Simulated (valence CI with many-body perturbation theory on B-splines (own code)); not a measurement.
Es LXXXVII in brief

Method: relativistic CI+MBPT: three valence electrons over a frozen Dirac-Fock core [Ne], a basis of 9 s, 9 p, 8 d, 6 f, 3 g, 1 h functions for each j, with the one-electron correlation potential Σ1 (screened to all orders), the two-electron term Σ2, the three-electron term Σ3, Breit, model QED; selected single and double excitations, second order for the rest, scaled by the run's own slope (own B-spline code, finite nucleus).

No measured spectrum was set against this ion. As an estimate, large intervals hold to a few tenths of a per cent, small ones and those within an open d or f shell to about a per cent.

Levels are named by their leading jj configuration (3d3/2^4 stands for four electrons in 3d with j = 3/2), which in mixed levels can hold well under half, so a name can repeat and another be missing.

Rates and lifetimes use the calculated energies. Strong lines usually hold to 10 to 20 %, long lifetimes can be off by a factor of two.

Question: What is the ground level?

Answer: (3s^2 3p1/2) J=1/2, composition 100 % 3s2 3p 2P°, g = 0.627.

Question: Among levels below 3845.6 eV, which E1 lines absorb most strongly from the ground level?

Answer: to (3s^2 3d3/2) J=3/2 at 0.6565 nm, f = 0.867; to (3s 3p1/2 3p3/2) J=1/2 at 0.6739 nm, f = 0.319; to (3s 3p1/2 3p3/2) J=3/2 at 0.6822 nm, f = 0.0818.

Question: What are the static dipole polarisabilities of the lowest levels?

Answer: (3s^2 3p1/2) J=1/2 0.000557 bohr³, of which the core gives 1.13e-05.

Question: How well does LS coupling describe the low levels?

Answer: Among the lowest 20 levels the leading LS term, summed over configurations, holds 60 % on average. For single configurations the figures are 56 % in LS and 92 % in jj coupling. Terms mix most in the J = 5/2 level at 2740.7 eV, where the leading one holds 37 %.

Question: What is the ionisation energy?

Answer: 14027 eV; NIST lists 14030 ± 240 eV (theoretical).

Question: Where does the other parity begin?

Answer: At (3s 3p1/2^2) J=1/2, 276.4 eV.

Cost: the calculation behind this took 16 s on one thread of Arm Neoverse V1. The host was shared, so the time is rough.
